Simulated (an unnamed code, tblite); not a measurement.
Forces on RuCp(C5H4SiH3) (C₁₀H₁₂RuSi) at its r2SCAN-D4/def2-SVP geometry. Charge 0, multiplicity 1.

In the def2 sets Ru takes a core potential; there is no spin–orbit coupling. The xTB rows come from tblite. Single mean-field runs in def2-TZVP are fitted with def2-universal-jkfit.

GFN2-xTB (tblite), largest force 0.79 eV/Å:

```xyz
24
positions Å, forces eV/Å
Ru   -0.064    0.492   -0.142   -0.010    0.055   -0.022
C    -1.274    1.598   -1.573    0.228   -0.279   -0.027
C    -1.711    0.230   -1.542    0.365    0.105   -0.019
C    -0.609   -0.596   -1.947    0.019    0.309    0.066
C     0.510    0.260   -2.229   -0.319    0.090    0.184
C     0.098    1.616   -1.998   -0.194   -0.288    0.101
H    -1.881    2.471   -1.328    0.094   -0.207   -0.278
H    -2.708   -0.119   -1.268    0.189    0.109   -0.293
H    -0.622   -1.684   -2.036   -0.060    0.316   -0.182
H     1.494   -0.064   -2.570   -0.323    0.105   -0.133
H     0.716    2.505   -2.132   -0.231   -0.211   -0.177
C     0.488   -0.863    1.464    0.032    0.758    0.232
Si    0.471   -2.704    1.176    0.023   -0.756   -0.004
C     1.582    0.044    1.195   -0.435    0.067    0.020
C     1.139    1.385    1.441   -0.131   -0.286   -0.040
C    -0.230    1.329    1.863    0.107   -0.280   -0.110
C    -0.633   -0.047    1.878    0.369    0.099   -0.226
H    -0.911   -3.138    0.809    0.415    0.141    0.102
H     0.887   -3.477    2.390   -0.131    0.374   -0.376
H     1.414   -3.048    0.068   -0.285    0.114    0.326
H     2.580   -0.244    0.861   -0.182    0.035    0.308
H     1.740    2.289    1.331   -0.079   -0.219    0.245
H    -0.855    2.182    2.132    0.221   -0.206    0.153
H    -1.620   -0.417    2.158    0.320    0.057    0.152
```

r2SCAN-D4/def2-TZVP (unnamed code), largest force 0.39 eV/Å:

```
Ru -0.004 0.006 -0.011
C -0.026 0.039 0.008
C -0.042 -0.011 0.002
C -0.004 -0.046 -0.021
C 0.034 -0.015 -0.030
C 0.026 0.039 -0.013
H 0.219 -0.313 -0.074
H 0.361 0.122 -0.085
H 0.010 0.387 0.048
H -0.347 0.116 0.135
H -0.217 -0.318 0.061
C -0.009 -0.023 -0.004
Si -0.014 0.108 -0.002
C 0.057 0.018 -0.014
C 0.035 0.053 0.000
C -0.031 0.046 0.024
C -0.053 0.013 0.025
H 0.140 0.045 0.039
H -0.036 0.081 -0.115
H -0.089 0.035 0.114
H -0.345 0.090 0.101
H -0.208 -0.305 0.025
H 0.210 -0.287 -0.104
H 0.333 0.119 -0.110
```

PBE0-D4/def2-TZVP (unnamed code), largest force 0.42 eV/Å:

```
Ru -0.008 0.013 -0.023
C 0.140 -0.179 -0.008
C 0.221 0.073 -0.017
C 0.017 0.210 0.057
C -0.196 0.063 0.104
C -0.114 -0.184 0.065
H 0.236 -0.336 -0.081
H 0.389 0.131 -0.092
H 0.011 0.416 0.051
H -0.374 0.125 0.146
H -0.234 -0.342 0.065
C -0.032 0.316 -0.036
Si -0.013 0.132 0.004
C -0.213 0.074 0.024
C -0.120 -0.181 -0.021
C 0.102 -0.176 -0.085
C 0.187 0.089 -0.095
H 0.129 0.044 0.034
H -0.033 0.084 -0.105
H -0.083 0.035 0.104
H -0.375 0.100 0.110
H -0.224 -0.330 0.028
H 0.227 -0.310 -0.111
H 0.363 0.132 -0.119
```

Wall times with 24 atoms in the input: PBE0-D4/def2-TZVP single point in the unnamed code, 7 s on one NVIDIA H100 GPU, with 2 threads; r2SCAN-D4/def2-TZVP single point in the unnamed code, 10 s on one NVIDIA H100 GPU, with 2 threads. They ran on 2 threads of AMD EPYC 7R13, plus one NVIDIA H100 GPU. Each time covers all that its run computed. The hosts and some GPUs were shared, and the unnamed code was a development build.
